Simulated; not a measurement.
Kinetic energies: the exact non-interacting value of the Kohn-Sham orbitals and orbital-free approximations, in hartree. Species: Ne3+ [He] 2s2 2p3; Al3+ [Ne]; Cu25+ [He] 2s2. All-electron calculation, non-relativistic Kohn-Sham, exchange-only B88, spin-polarised, spherical densities, point nucleus. Program: a radial shooting solver on a logarithmic mesh with Libxc functionals. Every spin shell is full or empty, so the densities are truly spherical. Functionals are evaluated on that one density, not self-consistently.

functional         Ne3+     Al3+    Cu25+
exact           124.083  239.989  1006.48
Thomas-Fermi     113.37   221.52   893.86
von Weizsacker   93.767   156.69   872.32
TF + vW          207.14   378.20   1766.2
LC94             124.24   240.41   991.41
APBEK            124.33   240.71   991.75
revAPBEK         125.04   241.70   999.19
Perdew 92        123.81   238.96   990.97
Thakkar          124.23   240.09   992.98
Pearson          120.64   235.65   951.52
LKT              175.36   320.86   1490.3
PG1              167.22   306.17   1419.3
Ernzerhof        125.44   240.92   1010.0

Timing: 3 timed runs behind this needed 0.06 to 0.08 s of wall time each, on one thread (processor not recorded).
